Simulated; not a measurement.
Stretching the Se1–F2 bond in FHOSe (SMILES O[Se]F) (multiplicity 1 held, fragments rigid). Energies count from the point at 1.771 Å.
Geometry at that point (charge 0, multiplicity 1):
```xyz
4

Se     0.086     0.008     0.395
F     -0.012     1.337    -0.772
O     -0.207    -1.354    -0.708
H     -1.162    -1.466    -0.813
```

| level | energy at R = 5.667 Å (kcal/mol) | cost |
|---|---|---|
| R-HF/cc-pVDZ | 183.97 | - |
| U-HF/cc-pVDZ | 31.43 | - |
| R-MP2/cc-pVDZ | 39.27 | - |
| U-MP2/cc-pVDZ | 74.14 | - |
| R-SCS-MP2/cc-pVDZ | 16.30 | - |
| U-SCS-MP2/cc-pVDZ | 71.41 | - |
| U-CCSD/cc-pVDZ | 65.80 | - |
| R-CCSD(T)/cc-pVDZ | -9.96 | - |
| U-CCSD(T)/cc-pVDZ | 68.11 | - |
| CASSCF(6,4)/cc-pVDZ | 53.42 | - |
| SC-NEVPT2 on CASSCF(6,4)/cc-pVDZ | 72.48 | ×1 |
| FIC-NEVPT4(SD) on CASSCF(6,4)/cc-pVDZ | 66.94 | ×1 |
| FIC-MRCISD on CASSCF(6,4)/cc-pVDZ | 65.18 | - |
| FIC-MRCISD+Q on CASSCF(6,4)/cc-pVDZ | 66.98 | ×1 |

The rows run from -9.96 (R-CCSD(T)/cc-pVDZ) to 183.97 kcal/mol (R-HF/cc-pVDZ). The negative R-CCSD(T) value means its curve has turned over at long bond length, a failure of coupled cluster on a closed-shell reference and not the bond's true energy. In cc-pVDZ the value moves U-HF 31.43, U-MP2 74.14, U-CCSD 65.80, U-CCSD(T) 68.11, a shift of 36.68 from U-HF to U-CCSD(T).

R- and RO- levels are restricted; in cc, def2 and unpolarised 6-31G sets they are followed outwards from rest. U- levels take the lowest unrestricted solution at each point, which mixes spins at long bonds. Active spaces are followed from a long bond inwards. Curves can end on different states.

Cores are frozen in the correlated methods. Filled d and f shells under p-block atoms count as core.

Doubts at one or more of the structures used: a restricted determinant that unrestricted orbitals would lower (R-HF/cc-pVDZ, R-MP2/cc-pVDZ, R-SCS-MP2/cc-pVDZ, R-CCSD(T)/cc-pVDZ); a spin-contaminated determinant (U-HF/cc-pVDZ, U-MP2/cc-pVDZ, U-SCS-MP2/cc-pVDZ, U-CCSD/cc-pVDZ, U-CCSD(T)/cc-pVDZ); other coupled-cluster roots lie near (R-CCSD(T)/cc-pVDZ); T1 above 0.05 (R-CCSD(T)/cc-pVDZ); active orbitals that take no part (CASSCF(6,4)/cc-pVDZ, SC-NEVPT2 on CASSCF(6,4)/cc-pVDZ, FIC-NEVPT4(SD) on CASSCF(6,4)/cc-pVDZ, FIC-MRCISD on CASSCF(6,4)/cc-pVDZ, FIC-MRCISD+Q on CASSCF(6,4)/cc-pVDZ).

Programs: an electronic-structure code with Gaussian orbitals. Values without a source in brackets are computed.

Costs are rough ratios of core time to FIC-NEVPT4(SD) on CASSCF(6,4)/cc-pVDZ (about 8 s over the structures, on one shared machine); a dash marks a level with no comparable run of its own.
